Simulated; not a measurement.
A geometry optimisation was started from the structure below. [SnI3]+ (intended: SMILES [I][Sn+]([I])[I]), every atom displaced at random, sigma 0.20 A.

```xyz
4

Sn     0.1342    -0.3314     0.0138
I      2.6092    -0.5930    -0.7255
I     -1.0001    -0.9913     2.2317
I     -1.7433     1.9156    -1.5200
```
Charge +1, spin multiplicity 1.

Q: Where does a relaxation with PBE0/def2-TZVP with def2 ECPs, restricted take it?

A: After 5 energy evaluations the energy has fallen by 31.8 kcal/mol and the intended bonds are there. The end point (D3h): minimum.

Final geometry:
Bonds (Å): Sn1–I2 2.592, Sn1–I3 2.592, Sn1–I4 2.592; angles (°): I2–Sn1–I3 119.9, I2–Sn1–I4 120.1, I3–Sn1–I4 120.0.

Bonds are judged by distance (1.2 times the sum of covalent radii, 1.32 for bridging hydrogen, 1.5 where pieces are held stiffly; atoms across a flat four-ring of two O, N, S or halogen bridges, and doubly bridged s-block atoms, are not joined).
